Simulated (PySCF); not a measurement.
# Static response to an electric field

Species: C₆H₁₂O.
Geometry (GFN2-xTB, Å), atoms numbered from 1 in this order:
```xyz
19
C6H12O angstrom
C      3.060    0.599   -0.698
C      1.642    0.220   -0.413
C      0.992    0.634    0.665
O     -0.268    0.363    1.084
C     -1.093   -0.496    0.309
C     -2.171   -1.026    1.250
C     -1.713    0.255   -0.870
H      3.442    1.272    0.065
H      3.137    1.090   -1.668
H      3.692   -0.289   -0.727
H      1.182   -0.428   -1.144
H      1.469    1.286    1.387
H     -0.491   -1.339   -0.062
H     -2.829   -1.708    0.719
H     -1.711   -1.550    2.083
H     -2.753   -0.197    1.642
H     -2.337    1.064   -0.498
H     -2.323   -0.421   -1.462
H     -0.939    0.681   -1.503
```

Level: wB97X-D/def2-SVPD (PySCF), static field, nuclei fixed, core orbitals frozen in the response. The polarisability tensor in these axes (au):

```
x   94.35  5.30 -9.16
y    5.30 67.37  0.11
z   -9.16  0.11 75.95
```

What are the eigenvalues, a third of the trace, and Δα (Δα² = ½Σ(αi − αj)² over the three pairs)?

Principal values 65.91, 72.87 and 98.89 au; mean 79.22 au = 11.74 Å³ = 13.06 × 10⁻⁴⁰ C²·m²/J; Δα = 30.10 au (38 % of the mean).

What is the dipole moment, and where does it point?

(-0.27, -0.65, -0.87) D, 1.12 D in size, pointing from the negative to the positive side. Measured along this direction, the outermost atoms are H12 at the negative end and H18 at the positive end.

Directions of the eigenvectors, and the extent of the frame along each?

Largest value along (0.92, 0.15, -0.37), where the nuclei span 6.82 Å; middle along (0.31, 0.31, 0.90), 4.26 Å; least along (-0.25, 0.94, -0.24), 3.23 Å. The response follows the extents in order.

In a dilute gas of rigid molecules at 400 K, how does the orientational term μ²/3kT compare with the electronic polarisability?

In Gaussian units μ²/3kT = 7.53 Å³ against 11.74 Å³, a ratio of 0.64; the Debye molar polarisation (4π/3)N_A(α + μ²/3kT) is 48.6 cm³/mol, leaving out the vibrational part.

Refractivity n − 1 of an ideal gas of it at 273.15 K and 1 atm, from the electronic α?

N = p/kT = 2.6868 × 10¹⁹ cm⁻³, so n − 1 = 2π × N × 11.74 × 10⁻²⁴ cm³ = 1982 × 10⁻⁶ at long wavelengths.

Geometry: GFN2-xTB, one conformer, isolated molecule.

These values come from a run that also computed excited states. Hardware: Arm Neoverse V2, one thread, shared host. Cost: 64 s of wall time.
